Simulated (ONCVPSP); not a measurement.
## Logarithmic derivatives: radium, ONCV

* Element: Ra
* Generator: ONCVPSP 4.0.1
* Type: optimised norm-conserving Vanderbilt (ONCV)
* Functional: PBEsol
* Relativity: scalar-relativistic
* Frozen core: [Xe] 4f14 5d10
* Valence charge: 10
* Reference configuration: 6s2 6p6 7s2
* Partial waves: 6s+7s: rc 2.80 bohr, ncon 4, nbas 7, qcut 4.4 1/bohr, 2 projectors; 6p: rc 2.90 bohr, ncon 4, nbas 8, qcut 4.7 1/bohr, 2 projectors, debl 2.8 Ha; d scattering state at 0.22 Ha: rc 2.95 bohr, ncon 4, nbas 8, qcut 2.8 1/bohr, 3 projectors, debl 1.1 Ha
* Local potential: polynomial inside 2.55 bohr (lpopt 5, dvloc0 1 Ha)
* Core correction: Teter function, fcfact 2.75, rcfact 1.75

In the d channel the program set the typed energies aside and used 0.050, 1.150, 2.250 Ha.

The phase is arctan(r·R′/R) of the radial function R(r), unwrapped; energies in Ha, scanned from -3 to 5 Ha. A pole is an energy at which the radial function vanishes at the test radius. The pseudo phase is shifted by a multiple of π to meet the all-electron one at the reference energy, and phase errors are pseudo minus all-electron; the curves can meet again beyond the range given. Levels narrower than the energy grid can be missing from the lists of poles. n/a: not evaluated, since a narrow level or a reset projector energy made the automatic matching unsafe.

| channel | radius (bohr) | reference energy (Ha) | poles, all-electron | poles, pseudo | unbroken range about the reference energy with phases within 0.05 rad | phase error 1 Ha above the reference energy (rad) |
| --- | --- | --- | --- | --- | --- | --- |
| s | 2.85 | -0.12 | -1.17, 2.14 | -1.17, 2.06, 4.49 | below 2.9 | -0.003 |
| p | 2.95 | -0.61 | -0.35, 2.78 | -0.35, 2.77 | below 3.9 | -0.007 |
| d | 2.99 | 0.05 | 0.74, 4.04 | 0.74, 4.00 | n/a | n/a |

Phases in the s channel:

| E (Ha) | all-electron | pseudo |
| --- | --- | --- |
| -2.98 | 1.372 | 1.371 |
| -2.54 | 1.339 | 1.339 |
| -2.10 | 1.279 | 1.279 |
| -1.66 | 1.064 | 1.064 |
| -1.22 | -1.506 | -1.506 |
| -0.78 | -1.798 | -1.799 |
| -0.34 | -2.017 | -2.017 |
| 0.10 | -2.718 | -2.718 |
| 0.54 | -4.105 | -4.108 |
| 0.98 | -4.477 | -4.480 |
| 1.42 | -4.606 | -4.610 |
| 1.86 | -4.678 | -4.685 |
| 2.30 | -4.731 | -4.745 |
| 2.74 | -4.783 | -4.819 |
| 3.18 | -4.850 | -5.005 |
| 3.62 | -4.980 | -7.229 |
| 4.06 | -5.516 | -7.749 |
| 4.50 | -7.277 | -7.856 |
| 4.94 | -7.624 | -7.948 |

Cost: the ONCVPSP run behind this needed 5.3 s (wall time) on one thread (processor not recorded).
